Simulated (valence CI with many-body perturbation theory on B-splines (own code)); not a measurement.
# Fr22+: one-electron terms

Method: valence CI with perturbative core correlation (CI+MBPT): five valence electrons over a frozen Dirac-Fock core [Kr] 4d10 4f14, a basis of 9 s, 9 p, 8 d, 6 f, 3 g, 1 h functions for each j, with the one-electron correlation potential Σ1 (screened to all orders), the two-electron term Σ2, the three-electron term Σ3, Breit, model QED; selected single and double excitations, second order for the rest (own B-spline code, finite nucleus).

No measured spectrum was set against this ion. As an estimate, levels hold to about 250 cm⁻¹ or 0.2 % of their energy and the worst to 1 %, as in measured heavy ions of charge 2 to 7; those with d or f electrons hold less well. The list stops below the first excitations out of the core.

These are the spectroscopic orbitals of the CI (the correlating ones are not listed), shaped by the core and the other valence electrons. h is the expectation value of the core's Dirac-Fock operator, without the valence repulsion; Σ1 is computed up to l = 3 at one energy for each symmetry, that of its lowest orbital but kept below the first core excitation, so for empty shells it is not the orbital's own correlation shift; Breit and QED include the response of the core.

| Orbital | h (hartree) | Σ1 (cm⁻¹) | Breit (cm⁻¹) | QED (cm⁻¹) | ⟨r⟩ (bohr) |
| --- | --- | --- | --- | --- | --- |
| 5s1/2 | -30.271 | -23828 | 5372 | 4534 | 0.7063 |
| 6s1/2 | -17.933 | -7417 | 2261 | 1902 | 1.207 |
| 7s1/2 | -11.913 | -3399 | 1147 | 979 | 1.840 |
| 8s1/2 | -8.5009 | -1892 | 675 | 577 | 2.599 |
| 5p1/2 | -28.133 | -23093 | 8133 | 386 | 0.7286 |
| 6p1/2 | -16.89 | -7219 | 3415 | 160 | 1.255 |
| 7p1/2 | -11.334 | -3410 | 1780 | 84.7 | 1.906 |
| 8p1/2 | -8.1457 | -1928 | 1064 | 50.7 | 2.686 |
| 5p3/2 | -26.307 | -18128 | 4125 | 644 | 0.7837 |
| 6p3/2 | -16.052 | -6066 | 1799 | 280 | 1.324 |
| 7p3/2 | -10.873 | -2949 | 1085 | 151 | 1.990 |
| 8p3/2 | -7.8646 | -1694 | 656 | 91.1 | 2.785 |
| 5d3/2 | -22.933 | -14432 | 2739 | -180 | 0.8373 |
| 6d3/2 | -14.372 | -5245 | 1251 | -81.6 | 1.423 |
| 7d3/2 | -9.9188 | -2704 | 704 | -45.8 | 2.127 |
| 5d5/2 | -22.59 | -13544 | 1702 | -24.9 | 0.8527 |
| 6d5/2 | -14.207 | -5007 | 779 | -11.5 | 1.441 |
| 7d5/2 | -9.8246 | -2596 | 449 | -6.4 | 2.149 |
| 5f5/2 | -18.502 | -9356 | 525 | -124 | 0.9531 |
| 6f5/2 | -12.176 | -4158 | 289 | -64.9 | 1.595 |
| 5f7/2 | -18.42 | -9123 | 114 | -75.6 | 0.9589 |
| 6f7/2 | -12.134 | -4064 | 62.2 | -39.8 | 1.601 |
| 5g7/2 | -14.898 |  | 48.0 | -7.2 | 1.075 |
| 5g9/2 | -14.896 |  | -42.2 | -0.3 | 1.075 |

Among the shells of the start configuration 5s2 5p3, Σ1 is largest in size for 5s1/2, where it is 0.36 % of h.

Lowest root of each symmetry, sizes in configuration state functions:

| J | Parity | Roots | Reference | Variational | Second order | Change by selected CI (cm⁻¹) | Change by second order (cm⁻¹) |
| --- | --- | --- | --- | --- | --- | --- | --- |
| 1/2 | even | 1 | 56 | 16695 | 328496 | -9792 | -41 |
| 3/2 | even | 2 | 93 | 27779 | 644269 | -11759 | -31 |
| 5/2 | even | 3 | 103 | 39986 | 1061558 | -9039 | -43 |
| 1/2 | odd | 1 | 35 | 10722 | 273230 | -10765 | -29 |
| 3/2 | odd | 3 | 55 | 20957 | 584127 | -9759 | -26 |
| 5/2 | odd | 1 | 49 | 16298 | 561029 | -9793 | -44 |

Cost: the run behind this took 1.9 min (wall time) on one thread of Arm Neoverse V2. The host was shared with other jobs, which can slow a run.
